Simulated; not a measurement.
Program: an electronic-structure code. Geometries: PBE0-D4/def2-TZVP. ΔE: electronic, gas phase. CCSD(T)/CBS adds triple-zeta CCSD(T) − MP2 to the extrapolated MP2 energy (def2 sets, frozen cores). This one scheme is used for every species. Functionals use def2-TZVPP. B3LYP here is the variant with VWN-RPA as its local correlation; programs differ in this. def2 core potentials past Kr. For Sn outer-core shells are correlated without core-valence functions, which leaves a few kJ/mol of doubt a bond. One conformer a species, not always the lowest.

Consider the formal loss of a carbene: `FC[S][SnH2][Cl]` → `[CH]F` + `[SH][SnH2][Cl]`.

`FC[S][SnH2][Cl]`:

```xyz
9

F     0.685   -0.711   -1.868
C    -0.304   -1.193   -1.045
S     0.229   -1.317    0.673
Sn    0.450    1.015    1.160
Cl   -1.572    1.979    0.499
H    -0.557   -2.208   -1.358
H    -1.173   -0.538   -1.135
H     1.642    1.786    0.229
H     0.600    1.189    2.843
```

`[CH]F`:

Cartesian coordinates in Å:
```
C -0.016 -0.506 -0.059
F -0.431 0.308 0.867
H 0.447 0.198 -0.807
```

`[SH][SnH2][Cl]`:

Cartesian coordinates in Å:
```
S -0.384 -1.387 1.261
Sn 0.235 0.081 -0.514
Cl 1.314 1.944 0.383
H -1.399 -0.603 1.660
H -1.135 0.696 -1.309
H 1.370 -0.731 -1.480
```

Problem. Is it downhill or uphill in electronic energy at CCSD(T)/CBS, and by how much? (Estimate.)

Solution. The calculation gave: Uphill: ΔE = +356.6 kJ/mol.

Problem. What do these levels give: B3LYP-D4, ωB97X-V, B2PLYP, B3LYP, SCS-MP2/def2-TZVPP, SCS-MP2/def2-QZVPP? (Estimate.)

Solution. The program gave: B3LYP-D4 357.7, ωB97X-V 361.4, B2PLYP 353.2, B3LYP 343.2, SCS-MP2/def2-TZVPP 358.0, SCS-MP2/def2-QZVPP 362.4 kJ/mol.

Largest T1 diagnostic among the species: 0.018.

In def2-TZVPP, CCSD(T) changes the Hartree–Fock value by +46.6 kJ/mol (the triples alone add +5.1 kJ/mol) and MP2 changes it by +76.5 kJ/mol. The D4 term adds +14.5 kJ/mol with B3LYP and +7.8 kJ/mol with PBE0; it sums over pairs of atoms, weighted by their polarisabilities, and B3LYP, whose exchange is more repulsive, gets the larger term. From PBE to PBE0 (25 % exact exchange), in def2-TZVPP and without D4, ΔE moves by +5.2 kJ/mol.

Wall-clock times of runs on species here (3 to 9 atoms): PBE0-D4/def2-TZVPP single point (3 runs), 0.71 to 7 s each on 2 to 4 threads; B3LYP-D4/def2-TZVPP single point (3 runs), 0.76 to 11 s each on 2 to 4 threads; CCSD(T)/def2-QZVPP single point, 8.5 s on 2 threads; PBE0-D4/def2-TZVP relaxation (3 runs), 6 to 91 s each on 2 to 4 threads; CCSD(T)/def2-TZVPP single point (3 runs), 1.8 s to 8 min each on 2 to 4 threads; PBE0-D4/def2-TZVP vibrational analysis (2 runs), 5.5 to 69 s each on 2 threads. The processor was Arm Neoverse N1 (where recorded). Some hosts were shared, so the times are rough. The program was a development build.
